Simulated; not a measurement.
Reactions of CH4S2Zn (`C[S][Zn][SH]`).

Calculated with an electronic-structure code (gas phase, PBE0-D4/def2-TZVP geometries, no zero-point term in ΔE). CCSD(T)/CBS is the MP2 limit (def2-TZVPP, def2-QZVPP) plus CCSD(T) − MP2 in def2-TZVPP, frozen cores. This one scheme is used for every species. Functionals use def2-TZVPP. B3LYP here is the variant with VWN-RPA as its local correlation; programs differ in this. Triplets are unrestricted, without spin–orbit coupling. Scalar relativity is left out up to krypton. Each species was taken in one conformer, which may not be the lowest.

```json
{"reaction": "`C[S][Zn][SH]` + NH₃ → `[NH2][Zn][SH]` + CH₃SH", "B3LYP-D4 (kJ/mol)": "70", "revPBE-D4 (kJ/mol)": "72", "CCSD(T)/CBS(def2) (kJ/mol)": "71"}
{"reaction": "`C[S][Zn][SH]` + `N[SiH](N)F` → `CN[SiH](N)F` + `[SH][Zn][SH]`", "B3LYP-D4 (kJ/mol)": "13", "revPBE-D4 (kJ/mol)": "16", "CCSD(T)/CBS(def2) (kJ/mol)": "15"}
{"reaction": "`C[S][Zn][SH]` + H₂ → `C[S][ZnH]` + H₂S", "B3LYP-D4 (kJ/mol)": "73", "revPBE-D4 (kJ/mol)": "77", "CCSD(T)/CBS(def2) (kJ/mol)": "83"}
{"reaction": "`C[S][Zn][SH]` → `[CH2]` (triplet) + `[SH][Zn][SH]`", "B3LYP-D4 (kJ/mol)": "405", "revPBE-D4 (kJ/mol)": "408", "CCSD(T)/CBS(def2) (kJ/mol)": "409"}
{"reaction": "`C[S][Zn][SH]` + `CC` → `C[CH2][Zn][SH]` + CH₃SH", "B3LYP-D4 (kJ/mol)": "111", "revPBE-D4 (kJ/mol)": "107", "CCSD(T)/CBS(def2) (kJ/mol)": "113"}
{"reaction": "`C[S][Zn][SH]` + CH₃SH → `C[S][Zn][S]C` + H₂S", "B3LYP-D4 (kJ/mol)": "11", "revPBE-D4 (kJ/mol)": "10", "CCSD(T)/CBS(def2) (kJ/mol)": "12"}
{"reaction": "`C[S][Zn][SH]` + HCl → `[SH][Zn][Cl]` + CH₃SH", "B3LYP-D4 (kJ/mol)": "-47", "revPBE-D4 (kJ/mol)": "-39", "CCSD(T)/CBS(def2) (kJ/mol)": "-49"}
```

Largest T1 diagnostic: 0.015, for `[NH2][Zn][SH]`.

Wall times of runs on species here (2 to 12 atoms): revPBE-D4/def2-TZVPP single point (16 runs), 0.1 to 13 s each on 2 to 4 threads, plus one NVIDIA H100 GPU for one of the runs; PBE0-D4/def2-TZVP vibrational analysis (16 runs), 0.15 s to 7.7 min each on 2 to 4 threads, plus one NVIDIA H100 GPU for one of the runs. They ran on various AMD EPYC, Arm Neoverse and Intel Xeon processors (where recorded). Some hosts and some GPUs were shared with other jobs. The program was a development build.
